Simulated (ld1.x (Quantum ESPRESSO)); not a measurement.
**Cm: TM semilocal pseudisation with LDA (PZ), scalar-relativistic reference atom.**

```json
{
  "Element": "curium (Cm)",
  "Generator": "ld1.x (Quantum ESPRESSO) 7.5",
  "Type": "norm-conserving Troullier–Martins (semilocal form)",
  "Functional": "LDA (PZ)",
  "Relativity": "scalar-relativistic",
  "Frozen core": "[Xe] 4f14 5d10",
  "Valence charge": "18",
  "Reference configuration": "5f7 6s2 6p6 6d1 7s2 7p0",
  "Partial waves": "6s (bound): rc 1.95 bohr; 6d (bound): rc 2.85 bohr; 5f (bound): rc 1.10 bohr; 6p (bound): rc 1.60 bohr",
  "Local potential": "the p channel",
  "Core correction": "Bessel-smoothed model core, default radius (core density twice the valence density)"
}
```

Occupied shells without a wave of their own: 7s. They enter only through the test configuration that unscreens the potential, and ld1.x also counts them in the model core charge.

All-electron outer shells of the reference configuration (LDA (PZ), scalar-relativistic, ld1.x):

| shell | level (eV) | outermost node (bohr) | outermost maximum (bohr) |
| --- | --- | --- | --- |
| 5p | -247.42 | 0.38 | 0.65 |
| 5d | -121.03 | 0.40 | 0.73 |
| 6s | -56.28 | 0.71 | 1.23 |
| 6p | -26.10 | 0.82 | 1.49 |
| 5f | -6.92 | 0.40 | 0.91 |
| 7s | -4.71 | 1.60 | 3.23 |
| 6d | -2.18 | 0.98 | 2.25 |
| 7p | -1.18 | 2.06 | 4.76 |

**Question.** Does the generator finish with these settings?

**Answer.** Yes, a potential is produced.

**Question.** Estimate the cutoffs (Ry, on a coarse ladder) from which the occupation-weighted sum of valence levels, in a spherical-Bessel basis at the reference potential, stays within 10 and 1 mRy of its value at 400 Ry.

**Answer.** 160 Ry and 200 Ry.

**Question.** Which valence shell sets the plane-wave cutoff?

**Answer.** 5f: its level needs 180 Ry to come within 1 mRy, against 60 Ry for 6p.

Its largest configuration-test error is -4280 meV (5f7 6s2 6p6 6d0 7s0 7p0), which is poor. 3 of 9 tests not solved or not reliable. Not counted: 5f7 6s2 6p6 6d1 7s0 7p2 (solver errors, printed error -21.5 eV); 5f7 6s2 6p6 6d1 7s0 7p1 (solver errors, printed error -5.1 eV); 5f7 6s2 6p6 6d1 7s1 7p1 (pseudo-atom not self-consistent, printed error -2023 eV).

ld1.x takes every shell without a wave as core, so the model core holds the 7s electrons as well and exchange and correlation see them twice. This cancels in the reference configuration, but the file is broken for other ones, and its errors say nothing about a proper core correction.

The run behind this took 6.8 s of wall time on one thread (processor not recorded).
